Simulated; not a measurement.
Consider the cleavage of the Sn–Si bond: `Cl[SiH2][SnH3]` + `CSS` → `CS[S][SnH3]` + `[SiH3]Cl`.

Gas-phase electronic energies from the program, PBE0-D4/def2-TZVP geometries. CCSD(T)/CBS is the MP2 limit (def2-TZVPP, def2-QZVPP) plus CCSD(T) − MP2 in def2-TZVPP, frozen cores. This one scheme is used for every species. Functionals use def2-TZVPP. B3LYP here is the variant with VWN-RPA as its local correlation; programs differ in this. Elements past krypton have def2 core potentials. For Sn outer-core shells are correlated without core-valence functions, which leaves a few kJ/mol of doubt a bond. One conformer a species, not always the lowest.

```
             level  ΔE (kcal/mol)
           PBE0-D4           -7.5
          B3LYP-D4           -9.2
        r2SCAN0-D4           -8.5
           r2SCAN0           -8.2
           LC-ωPBE           -7.1
     CCSD/def2-SVP           -9.4
CCSD(T)/def2-TZVPP           -9.1
      HF/CBS(def2)          -10.6
```

(1) What does CCSD(T)/CBS give? (An estimate is asked.)

Largest T1 diagnostic among the species: 0.013.

Answers

(1) Computed: -9.8 kcal/mol. The listed levels differ from it by 2.3, 0.6, 1.3, 1.6, 2.7, 0.4, 0.7, -0.8 kcal/mol.

Leaving LDA and LC-ωPBE aside and taking each functional with its dispersion term where it has one, the values, not all of them listed here, spread over 2.6 kcal/mol, from BHLYP-D4 to PBE-D4. The D4 term adds −1.1 kcal/mol with B3LYP and −0.6 kcal/mol with PBE0; it sums over pairs of atoms, weighted by their polarisabilities, and B3LYP, whose exchange is more repulsive, gets the larger term.

CCSD(T)/CBS has its own doubt, a few kJ/mol and more with outer-core shells, so smaller differences from it don't rank the levels.

Wall-clock times of runs on species here (5 to 10 atoms): CCSD(T)/def2-SVP single point (4 runs), 0.91 to 5.5 s each; LC-wPBE/def2-TZVPP single point (2 runs), 3 to 3.3 s each; MP2/def2-QZVPP single point (3 runs), 11 to 22 s each; PBE0-D4/def2-TZVP vibrational analysis (4 runs), 13 s to 2.7 min each. They ran on 2 to 4 threads of Arm Neoverse V1 or Intel Xeon Platinum 8259CL (where recorded). Some hosts were shared, and the program was a development build.
